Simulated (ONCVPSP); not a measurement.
## PBE ONCV dataset for polonium (Po), scalar-relativistic all-electron reference.

```
Element                 : Po
Generator               : ONCVPSP 4.0.1
Type                    : optimised norm-conserving Vanderbilt (ONCV)
Functional              : PBE
Relativity              : scalar-relativistic
Frozen core             : [Xe] 4f14
Valence charge          : 16
Reference configuration : 5d10 6s2 6p4
Partial waves           : 6s: rc 1.40 bohr, ncon 4, nbas 8, qcut 4.5 1/bohr, 2 projectors, debl 0.9 Ha; 6p: rc 2.10 bohr, ncon 4, nbas 7, qcut 3.5 1/bohr, 3 projectors, debl 1.1 Ha; 5d: rc 1.90 bohr, ncon 5, nbas 9, qcut 7.9 1/bohr, 2 projectors, debl 2.6 Ha
Local potential         : polynomial inside 1.40 bohr (lpopt 4, dvloc0 0 Ha)
Core correction         : none
```

(1) Is a potential produced?

## Answers

(1) No. ONCVPSP 4.0.1 stopped with "optimize: ERROR ps0norm > uunorm, code will stop": the continuity conditions at rc already need more norm inside rc than the all-electron wave has, so norm conservation cannot be met. It happened in the s channel.

The ONCVPSP run behind this lasted 0.38 s of wall time on one thread (processor not recorded).
